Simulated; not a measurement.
Results of a calculation; reference values are marked as such.
Isoelectronic series with 43 electrons, each ion in its NIST ground configuration. Level of theory: scalar-relativistic Kohn-Sham, SCAN, spin-polarised, spherical densities, finite nucleus; open shells are filled with parallel spins first (spin-orbit coupling, left out, can overturn this in heavy ions); meta-GGA in the generalised Kohn-Sham scheme; Fermi nuclear charge, rms radius of each element as measured or else 0.836 A^(1/3) + 0.57 fm (a radial shooting solver on a logarithmic mesh with Libxc functionals). Total energies (hartree) and orbital eigenvalues (Ry):

ion    configuration  E (hartree)    4d down      4d up    4p down
Cd5+        [Kr] 4d7  -5588.79220   -5.77376   -6.04558  -10.21340
Ba13+       [Kr] 4d7   -8081.3432  -22.93771  -23.34357  -30.12858
Hf29+       [Kr] 4d7  -14663.5200  -82.76531  -83.41529  -96.48851
Hg37+       [Kr] 4d7  -18824.0044  -125.1548  -125.9251  -143.0128
Ra45+       [Kr] 4d7  -23630.8624  -175.8968  -176.7883  -198.7492
Cm53+       [Kr] 4d7  -29157.1801  -235.0736  -236.0881  -264.0366
Rf61+       [Kr] 4d7  -35502.6933  -302.7928  -303.9334  -339.2868

Estimate the row of Gd21+ ([Kr] 4d7).

Answer. E (hartree) -11096.1229; 4d down -48.68377; 4d up -49.21306; 4p down -58.91371.

Time and hardware: 8 timed runs behind this took 0.17 to 0.19 s of wall time each (median 0.17 s), on one thread (processor not recorded).
